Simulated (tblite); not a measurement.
Species: C5H7N2Si (doublet state).
Cartesian coordinates in Å at the GFN2-xTB level; atoms count from 1:
```
atom  x, y, z in Å
C1     3.0829    0.8478    1.1996
C2     2.2586    0.7570    0.3286
Si3    1.0048    0.5957   -1.0160
C4    -0.7190    0.4123   -0.1477
C5    -1.7883    0.3356   -1.2382
N6    -2.3476   -0.6675   -1.6542
N7    -0.6413   -0.6956    0.7017
C8    -1.1596   -1.8029    0.4459
H9     3.8001    0.9246    1.9660
H10    1.2447   -0.6128   -1.8038
H11    0.9675    1.8229   -1.8187
H12   -0.8905    1.3021    0.4645
H13   -1.9987    1.3410   -1.6290
H14   -1.7911   -1.9280   -0.4587
H15   -1.0268   -2.6242    1.1326
```

Method: GFN2-xTB as coded in tblite; computed harmonic values from a numerical Hessian at the method's own geometry, unscaled. Against measured fundamentals such values can be off by several per cent, at times by over 20. Modes of hydrogen on silicon can be 10 to 20 % off. One conformer, not necessarily the lowest. Open shells enter through the occupations alone, without spin polarisation, and single modes of such species can be off by tens of per cent.

Harmonic wavenumbers (cm⁻¹): 34.5, 72.3, 102.9, 154.7, 216.2, 254.0, 264.5, 294.6, 321.9, 466.2, 473.8, 557.3, 581.3, 659.9, 681.6, 686.2, 699.1, 727.5, 748.1, 751.2, 810.2, 880.9, 962.3, 1030.0, 1055.8, 1118.4, 1194.1, 1254.7, 1335.3, 1746.3, 1792.8, 2205.7, 2234.7, 2276.5, 2676.2, 2774.6, 2925.5, 3076.1, 3354.8.

A = 3443, B = 1078, C = 895.1 MHz; mass 123.038 u (most abundant isotopes); point group C1, symmetry number 1; spin multiplicity 2.

Task: What is the zero-point energy?

Result: ½Σν̃ = 21726 cm⁻¹ = 259.91 kJ/mol.

Task: Entropy at 298.15 K, 1 bar (ideal gas, RRHO, classical rotation)?

Result: Translation 168.88, rotation 121.17, vibration 121.72, spin (R ln 2) 5.76: S = 417.5 J/(mol K).

Task: And Cp and H(298.15 K) − H(0)?

Result: Cp = 159.01 J/(mol K), of which vibrations give 125.76 (their classical limit is 39 R = 324.3); H(298.15 K) − H(0) = 28.96 kJ/mol without the zero-point energy, 19.04 from vibrations.

Task: Blend soft modes into free rotors: weight 1/[1 + (100 cm⁻¹/ν̃)⁴] for the oscillator and the rest for a rotor with moment μB/(μ + B), μ = h/(8π²ν), B = 10⁻⁴⁴ kg m². What vibrational entropy results?

Result: 110.83 J/(mol K) in place of 121.72, which changes −T·S at 298.15 K by +3.25 kJ/mol.

Task: Which modes carry the vibrational entropy at 298.15 K?

Result: 34.5 cm⁻¹: 23.23; 72.3 cm⁻¹: 17.11; 102.9 cm⁻¹: 14.22; 154.7 cm⁻¹: 10.94; 216.2 cm⁻¹: 8.33; 254.0 cm⁻¹: 7.12 J/(mol K); the other 33 give 40.77 together.

Task: What must be added to the electronic energy to get the Gibbs energy at 298.15 K and 1 bar?

Result: ZPE + [H(298.15 K) − H(0)] − T·S = 259.91 + 28.96 − 124.49 = 164.38 kJ/mol.

Hindered rotation and anharmonicity are outside this model. Other conformers, if any are populated, would add a mixing term that is left out. The structure is chiral; the term R ln 2 for an equal mix with its mirror image is left out.

Time: 0.52 s of wall time. Hardware: an Arm Neoverse V1 with one thread, shared host with 32 logical CPUs at a one-minute load of 13. The figure is for the frequency step alone.
